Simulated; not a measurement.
Input (wB97X/def2-TZVPD):

Input:
```yaml
crystal:
  periodic: [false, false, false]
  atoms:
    - {symbol: Ti, position_ang: [0.05778449, -0.02281639, -0.01530424]}
    - {symbol: O, position_ang: [1.56338474, -0.61730750, -0.41406301]}
    - {symbol: F, position_ang: [-0.65315355, -0.40418289, 1.67996416]}
    - {symbol: F, position_ang: [-0.87777274, 1.00867407, -1.27449778]}
basis:
  gaussian:
    orbitals: def2-TZVPD
hamiltonian:
  xc: {name: wB97X}
total_charge: -1
magnetization: {spin_polarized: true, initial_magnetization: 1}
```

Output:

```
Functional definition: wB97X
integrals: 0.12 GiB planned
1049 factors; their error is unknown
integrals: 0.15 GiB planned
260 factors; integrals over basis functions are off by at most 4.0e-5 eV
mean field: 1.31 GiB planned
mean field evaluation 1: about -30595.1819 eV, gradient 4.3e1 eV
mean field evaluation 2: about -30470.1451 eV, gradient 2.2e2 eV
mean field evaluation 4: about -30603.5644 eV, gradient 9.9e0 eV
mean field evaluation 8: about -30604.0113 eV, gradient 2.8e-1 eV
mean field evaluation 16: about -30604.0985 eV, gradient 3.4e-3 eV
mean field evaluation 32: about -30603.7057 eV, gradient 4.3e0 eV
mean field -30604.09849429 eV, -1124.6798754620 hartree, gradient 2.4e-5 eV, S^2 0.752082; 2 other end points of the search recorded, 0 dependent functions left out
reference -30604.09846367 eV, -1124.6798743368 hartree; 25, 24 occupied and 143, 144 virtual orbitals, 1049 factors
Total energy: -30604.09846367 eV, -1124.6798743368 hartree
```
